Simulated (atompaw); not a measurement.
Building the PAW (atompaw) potential for Th (Z = 90) (LDA (PW92), scalar-relativistic).

- Element: thorium
- Generator: atompaw 4.2.0.5
- Type: PAW
- Functional: LDA (PW92)
- Relativity: scalar-relativistic
- Frozen core: [Xe] 4f14 5d10
- Valence charge: 12
- Reference configuration: 5f0 6s2 6p6 6d1 7s0 7p0 (charge +3)
- Partial waves: 6s (bound): rc 2.40 bohr; 7s (bound, empty): rc 2.20 bohr; 6p (bound): rc 3.00 bohr; 7p (bound, empty): rc 3.00 bohr; 6d (bound): rc 3.00 bohr; 6d channel at 2.1 Ry: rc 3.00 bohr; 5f (bound, empty): rc 3.00 bohr; 5f channel at 0.1 Ry: rc 3.00 bohr
- Local potential: troulliermartins scheme with l = 4 at 0 Ry, radius 2.85 bohr
- Core correction: smooth core density matched at 2.35 bohr
- Augmentation charge: sinc compensation charge, radius 2.20 bohr; PAW radius 3.00 bohr; waves and projectors: custom polynom vanderbiltortho

Poles of the logarithmic derivatives, all-electron (AE) and pseudo (PS). s: poles at -5.0, 1.0 (AE) and -5.0, 1.0, 3.3 (PS) Ry. p: poles at -3.1, 2.8 (AE) and -3.1, 2.5 (PS) Ry. d: poles at -0.8 (AE) and -0.8 (PS) Ry. f: poles at -1.8, 2.3 (AE) and -1.8, 2.7 (PS) Ry. Test radius 3.02 bohr.

- Cutoffs needed: 10 Ry and 18 Ry (the cutoffs (Ry, on a coarse ladder) from which the occupation-weighted sum of valence levels, in a spherical-Bessel basis at the reference potential, stays within 10 and 1 mRy of its value at 400 Ry)
- Ghost test: no extra level below or beside the all-electron valence levels (s, p, d, f tested) (spherical-Bessel basis up to 400 Ry, 20 bohr box)
- Lowest eigenvalue of the overlap operator: 0.14 (s channel)
- Overlap eigenvalues printed by atompaw (projector basis): 0.125, 1.54, 1.9, 1.9, 11.4, 23.4, 80.4, 7.05e+03
- Share of each valence orbital outside the PAW sphere: 6s 1 %, 7s 62 %, 6p 4 %, 7p 83 %, 6d 27 %, 5f 3 %

Time and hardware: the atompaw run behind this took 11 s on one thread (processor not recorded).
